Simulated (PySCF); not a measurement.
Order these species by their calculated properties.

Each SMILES stands for a single optimised conformer of the isolated species (atoms past krypton carry core potentials, spin–orbit coupling is left out); the electronic structure was computed with PySCF and density fitting.

The conformers computed, where there is a choice (atom-mapped SMILES and torsion angles):
- `[CH3:1][SiH2:2][S:3][C@:4]12[CH2:5][C@H:6]1[CH2:7]2`: C1–Si2–S3–C4 -61°, Si2–S3–C4–C5 -95°
- `[CH3:1][C@@H:2]1[CH:3]=[C:4]([S:5][SiH3:6])[CH2:7]1`: C3–C4–S5–Si6 -3°
- `[CH3:1]/[CH:2]=[CH:3]\[CH:4]=[CH:5]/[S:6][SiH3:7]`: C2–C3–C4–C5 180°, C4–C5–S6–Si7 180°
- `[CH3:1]/[CH:2]=[CH:3]/[CH:4]=[CH:5]\[S:6][SiH3:7]`: C2–C3–C4–C5 180°, C4–C5–S6–Si7 180°
- `[NH2:1][GeH2:2][Br:3]`: H–N1–Ge2–Br3 -64°, H–N1–Ge2–Br3 64°

The conformers of `[BH3-][P@@H+](C)C1=CCCC1` aren't listed.

Question: Rank by static isotropic polarisability, highest first (CAM-B3LYP/def2-SVPD at PBE0-D3(BJ)/def2-SVP geometries).
A. `C[SiH2]S[C@]12C[C@H]1C2`
B. `[O+]#[C-]->[Mo](<-[C-]#[O+])(<-[C-]#[O+])(<-[C-]#[O+])(<-[C-]#[O+])<-[O]1CCCC1`
C. `[BH3-][P@@H+](C)C1=CCCC1`
D. `FC(F)(F)C#CB(Cl)Cl`
E. `C/C=C\C=C/S[SiH3]`
F. `C1(C[C@@H](C=1)C)S[SiH3]`

Answer: B (172.7 au), E (125.0 au), C (112.9 au), F (108.1 au), A (103.7 au), D (80.0 au).

Question: Give the two extremes of that set as polarisability volumes in Å³.

Answer: `FC(F)(F)C#CB(Cl)Cl`: 11.86 Å³; `[O+]#[C-]->[Mo](<-[C-]#[O+])(<-[C-]#[O+])(<-[C-]#[O+])(<-[C-]#[O+])<-[O]1CCCC1`: 25.59 Å³.

Question: Rank by electronic spatial extent ⟨r²⟩ about the centre of nuclear charge, highest first (CAM-B3LYP/def2-SVPD at PBE0-D3(BJ)/def2-SVP geometries).
A. `C[C@@H]1C=C(S[SiH3])C1`
B. `C[SiH2]S[C@]12C[C@H]1C2`
C. `FC(F)(F)C#CB(Cl)Cl`
D. `C/C=C/C=C\S[SiH3]`
E. `C/C=C\C=C/S[SiH3]`

Answer: C (2432 bohr²), D (2064 bohr²), E (2025 bohr²), A (1480 bohr²), B (1247 bohr²).

Question: Rank by vertical ionisation energy, highest first (ΔSCF CAM-B3LYP/def2-SVPD at PBE0-D3(BJ)/def2-SVP geometries).
A. `FC(F)(F)C#CB(Cl)Cl`
B. `C/C=C\C=C/S[SiH3]`
C. `[BH3-][P@@H+](C)C1=CCCC1`
D. `C[C@@H]1C=C(S[SiH3])C1`
E. `C[SiH2]S[C@]12C[C@H]1C2`

Answer: A (11.50 eV), C (9.41 eV), E (8.82 eV), D (8.25 eV), B (7.76 eV).

Question: Give the two extremes of that set in kJ/mol.

Answer: `C/C=C\C=C/S[SiH3]`: 749 kJ/mol; `FC(F)(F)C#CB(Cl)Cl`: 1110 kJ/mol.

Question: Rank by lowest singlet excitation, lowest first (TDDFT CAM-B3LYP/def2-SVPD at PBE0-D3(BJ)/def2-SVP geometries).
A. `[O+]#[C-]->[Mo](<-[C-]#[O+])(<-[C-]#[O+])(<-[C-]#[O+])(<-[C-]#[O+])<-[O]1CCCC1`
B. `C/C=C\C=C/S[SiH3]`
C. `[SiH2](C)S[C@]12C[C@H]1C2`
D. `[BH3-][P@@H+](C)C1=CCCC1`

Answer: A (3.02 eV), B (4.84 eV), C (5.91 eV), D (6.46 eV).

Question: By how much do the two ends of that ranking differ?

Answer: By 3.44 eV, between `[BH3-][P@@H+](C)C1=CCCC1` and `[O+]#[C-]->[Mo](<-[C-]#[O+])(<-[C-]#[O+])(<-[C-]#[O+])(<-[C-]#[O+])<-[O]1CCCC1`.

Question: Rank by HOMO energy, highest first (CAM-B3LYP/def2-SVPD at PBE0-D3(BJ)/def2-SVP geometries).
A. `C[SiH2]S[C@]12C[C@H]1C2`
B. `FC(F)(F)C#CB(Cl)Cl`
C. `C/C=C\C=C/S[SiH3]`
D. `C[C@@H]1C=C(S[SiH3])C1`
E. `[BH3-][P@@H+](C)C1=CCCC1`

Answer: C (-7.18 eV), D (-7.63 eV), A (-8.15 eV), E (-8.81 eV), B (-10.61 eV).

Question: By how much do the two ends of that ranking differ?

Answer: By 3.43 eV, between `C/C=C\C=C/S[SiH3]` and `FC(F)(F)C#CB(Cl)Cl`.

Question: Rank by smallest rotational constant, highest first (PBE0-D3(BJ)/def2-SVP).
A. `C[C@@H]1C=C(S[SiH3])C1`
B. `FC(F)(F)C#CB(Cl)Cl`
C. `C/C=C\C=C/S[SiH3]`
D. `[NH2][GeH2][Br]`
E. `C[SiH2]S[C@]12C[C@H]1C2`
F. `O=C([O-])C#CC(F)(F)F`

Answer: D (1.633 GHz), E (1.045 GHz), A (0.800 GHz), F (0.656 GHz), C (0.551 GHz), B (0.392 GHz).

Wall-clock times: PBE0-D3(BJ)/def2-SVP geometry optimisation (6 runs, 7 to 17 atoms), 62 s to 6.5 min each on one thread; TDDFT CAM-B3LYP/def2-SVPD (7 runs, 9 to 24 atoms), 77 s to 7.6 min each on 1 to 2 threads. They ran on various Arm Neoverse and Intel Xeon processors. The times give a sense of scale, and aren't a controlled comparison. The hosts were shared with other jobs.
